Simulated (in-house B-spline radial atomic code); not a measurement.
Ionisation energies along the 44-electron series, configuration 1s2 2s2 2p6 3s2 3p6 3d10 4s2 4p6 4d3/2(4) 4d5/2(4), as differences of self-consistent energies. Dirac energy differences include first-order Breit, QED and recoil terms. NIST's values go from ground level to ground level; the uncertainty of those that are theory runs from under 0.1 % in few-electron ions to several per cent in heavy many-electron ones. Computed with a B-spline radial code for spherical atoms: Dirac-Hartree-Fock, jj configuration that fills j = l - 1/2 first, finite nuclei.

A number in brackets counts the electrons of a j subshell.

| ion | configuration after | ionisation energy (eV) | IE/(q+1)² (eV) | -ε less Coulomb ΔSCF (eV) | Breit and QED recoil part (eV) | tabulated value (eV) | computed minus tabulated (eV) |
| --- | --- | --- | --- | --- | --- | --- | --- |
| Er24+ | [Kr] 4d3/2(4) 4d5/2(3) | 854.8 | 1.3677 | 1.4229 | -0.22962 | 853 | 1.8 |
| Tm25+ | [Kr] 4d3/2(4) 4d5/2(3) | 912.6 | 1.35 | 1.4253 | -0.25925 | 911 | 1.6 |
| Yb26+ | [Kr] 4d3/2(4) 4d5/2(3) | 972.2 | 1.3336 | 1.4278 | -0.29088 | 971 | 1.2 |
| Lu27+ | [Kr] 4d3/2(4) 4d5/2(3) | ? | ? | ? | ? | ? | ? |
| Hf28+ | [Kr] 4d3/2(4) 4d5/2(3) | 1096.5 | 1.3038 | 1.4326 | -0.3604 | 1094 | 2.5 |
| Ta29+ | [Kr] 4d3/2(4) 4d5/2(3) | 1161.3 | 1.2903 | 1.435 | -0.3984 | 1160 | 1.3 |
| W30+ | [Kr] 4d3/2(4) 4d5/2(3) | ? | ? | ? | ? | ? | ? |
| Re31+ | [Kr] 4d3/2(4) 4d5/2(3) | 1296.0 | 1.2656 | 1.4398 | -0.48112 | 1294 | 2.0 |
| Os32+ | [Kr] 4d3/2(4) 4d5/2(3) | 1365.9 | 1.2543 | 1.4421 | -0.52597 | 1364 | 1.9 |
| Ir33+ | [Kr] 4d3/2(4) 4d5/2(3) | 1437.6 | 1.2436 | 1.4444 | -0.57322 | 1436 | 1.6 |
| Pt34+ | [Kr] 4d3/2(4) 4d5/2(3) | ? | ? | ? | ? | ? | ? |
| Au35+ | [Kr] 4d3/2(4) 4d5/2(3) | 1586.1 | 1.2239 | 1.4489 | -0.67513 | 1584 | 2.1 |
| Hg36+ | [Kr] 4d3/2(4) 4d5/2(3) | 1663.0 | 1.2148 | 1.451 | -0.7299 | 1661 | 2.0 |
| Tl37+ | [Kr] 4d3/2(4) 4d5/2(3) | 1741.6 | 1.2061 | 1.4532 | -0.7873 | 1740 | 1.6 |
| Pb38+ | [Kr] 4d3/2(4) 4d5/2(3) | 1821.9 | 1.1978 | 1.4552 | -0.84738 | 1819 | 2.9 |
| Bi39+ | [Kr] 4d3/2(4) 4d5/2(3) | 1903.9 | 1.19 | 1.4573 | -0.91021 | 1902 | 1.9 |
| Po40+ | [Kr] 4d3/2(4) 4d5/2(3) | 1987.7 | 1.1825 | 1.4593 | -0.97584 | 1986 | 1.7 |

Q: Fill in the row of Lu27+.

A: ionisation energy (eV): 1033.5; IE/(q+1)² (eV): 1.3182; -ε less Coulomb ΔSCF (eV): 1.4302; Breit and QED recoil part (eV): -0.32459; tabulated value (eV): 1032; computed minus tabulated (eV): 1.5.

Q: Fill in the row of W30+.

A: ionisation energy (eV): 1227.8; IE/(q+1)² (eV): 1.2776; -ε less Coulomb ΔSCF (eV): 1.4374; Breit and QED recoil part (eV): -0.43862; tabulated value (eV): 1230.4; computed minus tabulated (eV): -2.6.

Q: Fill in the row of Pt34+.

A: ionisation energy (eV): 1511.0; IE/(q+1)² (eV): 1.2335; -ε less Coulomb ΔSCF (eV): 1.4467; Breit and QED recoil part (eV): -0.62292; tabulated value (eV): 1509; computed minus tabulated (eV): 2.0.

Timing: 34 timed runs behind this needed 0.39 to 1.4 s of wall time each (median 0.58 s), on one thread (processor not recorded).
